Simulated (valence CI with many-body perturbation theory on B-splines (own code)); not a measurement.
## Db⁹²⁺: calculated level list

Computed by configuration interaction combined with many-body perturbation theory (CI+MBPT): three valence electrons over a frozen Dirac-Fock core [Ne], a basis of 11 s, 11 p, 10 d, 8 f, 5 g, 2 h functions for each j, with the one-electron correlation potential Σ1 (screened to all orders), the two-electron term Σ2, the three-electron term Σ3, Breit, model QED; selected single and double excitations, second order for the rest, scaled by the run's own slope (own B-spline code, finite nucleus).

No measured spectrum was set against this ion. As an estimate, large intervals hold to a few tenths of a per cent, small ones and those within an open d or f shell to about a per cent.

Levels 91 to 135 of 172, with energies above the lowest level, (3s^2 3p1/2) J=1/2. "Leading %" is the weight of the configuration and term that name the level; weights of strongly mixed levels are sums over their largest components and can fall short, so below about 35 % the name and the second component can differ from the true leading terms, or belong to a minority configuration. In the jj column 3d3/2^4 stands for four electrons in 3d with j = 3/2. Lifetimes count E1, E2, E3, M1 and M2 decay at the calculated energies, and are blank where another channel may lead or the interval is too uncertain; long ones can be off by a factor of two.

| No. | Configuration | Term | J | E (× 10³ cm⁻¹) | Leading % | Lifetime | g | Second component | Leading jj |
| --- | --- | --- | --- | --- | --- | --- | --- | --- | --- |
| 91 | 3p²3d | ²F | 5/2 | 58736 | 29 | 5.56 fs | 1.120 | 28 % 3p²3d ⁴D | 3p3/2^2 3d3/2 (99 %) |
| 92 | 3p²3d | ²F | 7/2 | 58744 | 41 | 5.69 fs | 1.076 | 29 % 3p²3d ²G | 3p3/2^2 3d3/2 (100 %) |
| 93 | 3p²3d | ⁴P | 1/2 | 58752 | 52 | 5.43 fs | 1.779 | 22 % 3p²3d ²P | 3p3/2^2 3d3/2 (100 %) |
| 94 | 3p²3d | ²D | 3/2 | 59016 | 71 | 5.63 fs | 0.813 | 14 % 3p²3d ⁴D | 3p3/2^2 3d3/2 (100 %) |
| 95 | 3s²4s | ²S | 1/2 | 60652 | 99 | 2.39 fs | 1.979 |  | 3s^2 4s (99 %) |
| 96 | 3p3d² | ⁴F° | 3/2 | 61282 | 29 | 5.98 fs | 0.884 | 28 % 3p3d² ⁴D° | 3p3/2 3d3/2^2 (100 %) |
| 97 | 3p3d² | ²G° | 7/2 | 61366 | 35 | 6.27 fs | 1.005 | 28 % 3p3d² ²F° | 3p3/2 3d3/2^2 (100 %) |
| 98 | 3p3d² | ⁴F° | 5/2 | 61368 | 32 | 6.13 fs | 0.962 | 20 % 3p3d² ²F° | 3p3/2 3d3/2^2 (100 %) |
| 99 | 3p3d² | ⁴D° | 1/2 | 61382 | 69 | 5.96 fs | 0.225 | 26 % 3p3d² ²P° | 3p3/2 3d3/2^2 (100 %) |
| 100 | 3p3d² | ²P° | 3/2 | 61724 | 40 | 6.02 fs | 1.304 | 18 % 3p3d² ⁴P° | 3p3/2 3d3/2^2 (99 %) |
| 101 | 3s²4p | ²P° | 1/2 | 61725 | 99 | 7.95 fs | 0.649 |  | 3s^2 4p1/2 (99 %) |
| 102 | 3p²3d | ²F | 7/2 | 61781 | 50 | 7.67 fs | 1.224 | 40 % 3p²3d ⁴D | 3p3/2^2 3d5/2 (100 %) |
| 103 | 3p²3d | ⁴F | 9/2 | 61785 | 66 | 7.80 fs | 1.229 | 34 % 3p²3d ²G | 3p3/2^2 3d5/2 (100 %) |
| 104 | 3p²3d | ²P | 1/2 | 61947 | 64 | 7.42 fs | 1.054 | 22 % 3p²3d ²S | 3p3/2^2 3d5/2 (100 %) |
| 105 | 3p²3d | ²D | 5/2 | 62176 | 73 | 7.63 fs | 1.184 | 18 % 3p²3d ⁴D | 3p3/2^2 3d5/2 (100 %) |
| 106 | 3p²3d | ²P | 3/2 | 62277 | 46 | 7.36 fs | 1.188 | 24 % 3p²3d ²D | 3p3/2^2 3d5/2 (100 %) |
| 107 | 3p²3d | ²D | 5/2 | 62323 | 52 | 7.46 fs | 1.187 | 23 % 3p²3d ⁴P | 3p3/2^2 3d5/2 (99 %) |
| 108 | 3s3p4s | ⁴P° | 1/2 | 62730 | 84 | 2.73 fs | 2.332 | 15 % 3s3p4s ²P° | 3s 3p1/2 4s (99 %) |
| 109 | 3s3p4s | ⁴P° | 3/2 | 62916 | 57 | 2.52 fs | 1.525 | 43 % 3s3p4s ²P° | 3s 3p1/2 4s (100 %) |
| 110 | 3s3p4s | ²P° | 1/2 | 63085 | 95 | 2.86 fs | 0.712 | 5 % 3s3p4s ⁴P° | 3s 3p1/2 4s (100 %) |
| 111 | 3s3p4p | ⁴D | 1/2 | 63717 | 71 | 4.20 fs | 0.278 | 20 % 3s3p4p ²P | 3s 3p1/2 4p1/2 (100 %) |
| 112 | 3s3p4p | ⁴D | 3/2 | 63905 | 38 | 2.62 fs | 1.080 | 36 % 3s3p4p ²D | 3s 3p1/2 4p1/2 (100 %) |
| 113 | 3s3p4p | ⁴P | 1/2 | 64138 | 44 | 3.85 fs | 1.886 | 31 % 3s3p4p ²S | 3s 3p1/2 4p1/2 (100 %) |
| 114 | 3d³ | ²D | 3/2 | 64142 | 44 | 6.58 fs | 0.750 | 37 % 3d³ ⁴F | 3d3/2^3 (100 %) |
| 115 | 3p3d² | ⁴G° | 9/2 | 64354 | 60 | 8.97 fs | 1.147 | 21 % 3p3d² ²G° | 3p3/2 3d3/2 3d5/2 (100 %) |
| 116 | 3p3d² | ⁴F° | 7/2 | 64430 | 33 | 8.70 fs | 1.186 | 24 % 3p3d² ⁴D° | 3p3/2 3d3/2 3d5/2 (100 %) |
| 117 | 3p3d² | ²H° | 11/2 | 64566 | 75 | 9.45 fs | 1.108 | 25 % 3p3d² ⁴G° | 3p3/2 3d3/2 3d5/2 (100 %) |
| 118 | 3p3d² | ⁴P° | 5/2 | 64593 | 37 | 8.58 fs | 1.239 | 25 % 3p3d² ⁴D° | 3p3/2 3d3/2 3d5/2 (100 %) |
| 119 | 3p3d² | ⁴D° | 3/2 | 64599 | 45 | 8.46 fs | 1.061 | 38 % 3p3d² ²D° | 3p3/2 3d3/2 3d5/2 (100 %) |
| 120 | 3p3d² | ⁴D° | 5/2 | 64604 | 51 | 8.61 fs | 1.217 | 17 % 3p3d² ²F° | 3p3/2 3d3/2 3d5/2 (100 %) |
| 121 | 3p3d² | ²S° | 1/2 | 64605 | 41 | 8.39 fs | 1.568 | 25 % 3p3d² ⁴P° | 3p3/2 3d3/2 3d5/2 (100 %) |
| 122 | 3p3d² | ²G° | 7/2 | 64662 | 42 | 8.87 fs | 1.070 | 20 % 3p3d² ⁴D° | 3p3/2 3d3/2 3d5/2 (100 %) |
| 123 | 3p3d² | ²G° | 7/2 | 64811 | 38 | 8.67 fs | 1.098 | 24 % 3p3d² ⁴F° | 3p3/2 3d3/2 3d5/2 (99 %) |
| 124 | 3p3d² | ²D° | 5/2 | 64823 | 46 | 8.51 fs | 1.159 | 20 % 3p3d² ⁴D° | 3p3/2 3d3/2 3d5/2 (99 %) |
| 125 | 3p3d² | ²G° | 9/2 | 64867 | 70 | 8.93 fs | 1.060 | 18 % 3p3d² ²H° | 3p3/2 3d3/2 3d5/2 (100 %) |
| 126 | 3p3d² | ²P° | 3/2 | 64879 | 34 | 8.33 fs | 1.310 | 29 % 3p3d² ⁴S° | 3p3/2 3d3/2 3d5/2 (100 %) |
| 127 | 3p3d² | ²D° | 3/2 | 64999 | 55 | 8.53 fs | 1.045 | 17 % 3p3d² ⁴P° | 3p3/2 3d3/2 3d5/2 (100 %) |
| 128 | 3p3d² | ²F° | 5/2 | 65058 | 72 | 8.54 fs | 0.925 | 18 % 3p3d² ²D° | 3p3/2 3d3/2 3d5/2 (100 %) |
| 129 | 3p3d² | ²P° | 1/2 | 65113 | 73 | 8.48 fs | 0.659 | 13 % 3p3d² ⁴D° | 3p3/2 3d3/2 3d5/2 (100 %) |
| 130 | 3p²4s | ⁴P | 1/2 | 65563 | 45 | 3.00 fs | 1.978 | 32 % 3p²4s ²S | 3p1/2^2 4s (99 %) |
| 131 | 3p²4p | ²P° | 1/2 | 66503 | 47 | 1.90 fs | 0.642 | 37 % 3p²4p ⁴D° | 3p1/2^2 4p1/2 (99 %) |
| 132 | 3d³ | ⁴F | 5/2 | 67302 | 77 | 9.78 fs | 1.044 | 20 % 3d³ ²D | 3d3/2^2 3d5/2 (100 %) |
| 133 | 3d³ | ⁴P | 3/2 | 67384 | 38 | 9.65 fs | 1.125 | 35 % 3d³ ⁴F | 3d3/2^2 3d5/2 (100 %) |
| 134 | 3d³ | ²H | 9/2 | 67390 | 51 | 10.3 fs | 0.999 | 40 % 3d³ ²G | 3d3/2^2 3d5/2 (100 %) |
| 135 | 3d³ | ²G | 7/2 | 67421 | 51 | 10.0 fs | 1.007 | 26 % 3d³ ²F | 3d3/2^2 3d5/2 (100 %) |

Where two levels of one J and parity lie close, their mixing, g and order are uncertain.

Time and hardware: the run behind this took 81 s on one thread of Intel Xeon Platinum 8559C (Emerald Rapids). The host was shared with other jobs.
